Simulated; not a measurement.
Problem. The mean radii <r> (bohr) of the occupied orbitals of an atom or ion are listed with their occupations. Method: Dirac Kohn-Sham, XLYP, spin-unpolarised, spherical densities, point nucleus; computed with a radial shooting solver on a logarithmic mesh with Libxc functionals.

| orbital | occ. | <r> |
|---|---|---|
| 1s1/2 | 2 | 0.01553 |
| 2s1/2 | 2 | 0.06464 |
| 2p1/2 | 2 | 0.05290 |
| 2p3/2 | 4 | 0.06208 |
| 3s1/2 | 2 | 0.1681 |
| 3p1/2 | 2 | 0.1587 |
| 3p3/2 | 4 | 0.1754 |
| 3d3/2 | 4 | 0.1521 |
| 3d5/2 | 6 | 0.1571 |
| 4s1/2 | 2 | 0.3698 |
| 4p1/2 | 2 | 0.3704 |
| 4p3/2 | 4 | 0.4053 |
| 4d3/2 | 4 | 0.4079 |
| 4d5/2 | 6 | 0.4190 |
| 4f5/2 | 6 | 0.4261 |
| 5s1/2 | 2 | 0.8097 |
| 4f7/2 | 8 | 0.4322 |
| 5p1/2 | 2 | 0.8591 |
| 5p3/2 | 4 | 0.9467 |
| 5d3/2 | 4 | 1.149 |
| 5d5/2 | 6 | 1.188 |
| 6s1/2 | 2 | 1.991 |
| 6p1/2 | 0.666667 | 2.358 |
| 6p3/2 | 1.33333 | 2.660 |
| 7s1/2 | 2 | 5.498 |

Name the element and its charge. Open shells, if any, are shared by 2j + 1.

Solution. Z = 84, polonium, charge 0: Po in [Hg] 6p2 7s2. The 1s radius gives Z: for a bare nucleus <r> = (2 gamma + 1)/(2Z) with gamma = sqrt(1 - (Z/c)^2), 0.01536 bohr for Z = 84, and screening makes it slightly larger (0.01553 here). The occupations add up to 84, and the charge is Z minus that.

The calculation behind this took 0.19 s of wall time on one thread of Arm Neoverse V2. The host was shared with other jobs, which can slow a run.
